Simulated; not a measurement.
Problem. The americium ion Am79+, configuration [Ne] 3s2 3p4. Calculated with a radial shooting solver on a logarithmic mesh with Libxc functionals: Dirac Kohn-Sham, LB94 model potential, spin-unpolarised, spherical densities, finite nucleus; open shells fill j = l - 1/2 first; Fermi nuclear charge, rms radius 5.9048 fm. Some entries of the table are withheld. Estimate them.

orbital,occ.,eigenvalue (eV),<r> (bohr)
1s1/2,2,-132894.0,0.01300
2s1/2,2,-30944.46,(1)
2p1/2,2,(2),0.04284
2p3/2,4,(3),0.05320
3s1/2,2,-12337.60,0.1319
3p1/2,2,(4),0.1225
3p3/2,2,(5),0.1383
3d3/2,0,-10507.75,(6)
3d5/2,0,-10240.39,(7)
4s1/2,0,-6547.795,0.2485

Solution. 
(1) 2s1/2 <r> (bohr): 0.05325
(2) 2p1/2 eigenvalue (eV): -30245.95
(3) 2p3/2 eigenvalue (eV): -25640.05
(4) 3p1/2 eigenvalue (eV): -12077.44
(5) 3p3/2 eigenvalue (eV): -10834.81
(6) 3d3/2 <r> (bohr): 0.1172
(7) 3d5/2 <r> (bohr): 0.1219

Cost: the calculation behind this needed 0.04 s on one thread (processor not recorded).
